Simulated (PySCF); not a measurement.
A GIAO shielding run with PySCF 2.14.0 with density-fitted response routines (density fitting, non-relativistic, gas phase) on `C[N](C)(C)->[Zn]([Br])([Br])<-[N](C)(C)C`, C6H18Br2N2Zn:

```
$ OMP_NUM_THREADS=2 python probes_run.py task.json out

{"job": {"kind": "nmr", "xc": "PBE", "basis": {"default": "pcSseg-1", "Zn": "pcSseg-2"}, "pop": false}, "charge": 0, "multiplicity": 1}
Zn     0.807719     0.025522     0.818201
Br    -0.010941     0.055914     3.034589
Br     3.030362     0.011570     0.021075
N      0.006029     1.818245    -0.028657
C     -1.425602     1.937790     0.239440
C      0.743065     2.865162     0.688558
C      0.289270     1.894071    -1.460399
H     -1.806047     2.930287    -0.065726
H     -1.608107     1.785632     1.312681
H     -1.976259     1.169034    -0.320829
H      0.549810     2.770809     1.766378
H      1.820189     2.735682     0.512379
H      0.431015     3.868663     0.344262
H      1.359100     1.705852    -1.629018
H     -0.289453     1.128618    -1.996571
H      0.017294     2.885267    -1.868428
N     -0.005108    -1.794402     0.041690
C      0.296417    -1.946842    -1.379813
C      0.708363    -2.812794     0.821736
C     -1.441456    -1.881069     0.295503
H      0.016146    -2.954080    -1.740292
H      1.370758    -1.781480    -1.543147
H     -0.263943    -1.202386    -1.962940
H      1.789294    -2.706447     0.653332
H      0.502788    -2.660036     1.890498
H      0.387227    -3.828527     0.525035
H     -1.635092    -1.675153     1.357745
H     -1.973610    -1.132715    -0.308787
H     -1.832873    -2.881598     0.033363
```

Hardware: 2 threads of an Intel Xeon Platinum 8259CL, shared host.

Q: How large is the calculation?

A: 168 electrons, 381 basis functions and 2037 auxiliary functions.

Q: How long does it take, and how much memory does it need?

A: 3.3 min of wall time, with 14 SCF cycles; peak memory 3.2 GiB. Times on a shared host scatter by some tens of per cent.
